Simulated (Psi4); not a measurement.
The Psi4 input:
```
memory 2 GB

molecule mol {
0 2
C     0.047659    0.082433   -0.051182
O     0.272140    1.158506   -0.578460
O    -1.156745   -0.201742    0.493676
H    -1.749413    0.557359    0.387736
C     0.980188   -0.988971    0.064329
H     0.690192   -1.902860    0.547326
H     1.968976   -0.869389   -0.335668
}

set {
  basis sto-3g
  reference uhf
}

energy('mp2')
print_variables()
```

**Question.** Estimate the nuclear repulsion energy that MP2/STO-3G run with Psi4 returns for this input.

**Answer.** 113.9632 Eh

**Question.** Give the number of basis functions at the level MP2/STO-3G.

**Answer.** 23

**Question.** Give the MP2 correlation energy at the level MP2/STO-3G.

**Answer.** -0.1507 Eh

The correlation energy belongs to the UHF state on which the SCF converged, which isn't shown to be the lowest. This state is strongly spin-contaminated: its ⟨S²⟩ is 1.017, well above that of a pure doublet. The nuclear repulsion energy and the number of basis functions don't depend on the state.
